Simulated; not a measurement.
Cl$_{2}$Fe (SMILES [Cl][Fe][Cl]), quintet, at a GFN2-xTB geometry (such geometries of metal compounds can be far from the true shape).

The program was given this input:
Input:
```yaml
crystal:
  periodic: [false, false, false]
  atoms:
    - {symbol: Fe, position_ang: [-0.40815377, 0.20857746, -0.36293014]}
    - {symbol: Cl, position_ang: [1.54992816, 0.14750098, -0.93808064]}
    - {symbol: Cl, position_ang: [-0.92569298, -0.46650180, 1.49315026]}
basis:
  gaussian:
    orbitals: def2-SVP
hamiltonian:
  xc: r2scan
magnetization: {spin_polarized: true, initial_magnetization: 4}
```

**Question.** What <S^2> does R2SCAN/def2-SVP run with an electronic-structure code give?

**Answer.** 6.016

**Question.** What is the computed number of basis functions (R2SCAN/def2-SVP)?

**Answer.** 67

**Question.** What is the computed total energy (R2SCAN/def2-SVP)?

**Answer.** -2183.6755 Eh

**Question.** Roughly what does it cost on one core?

**Answer.** very roughly 22 core-seconds.
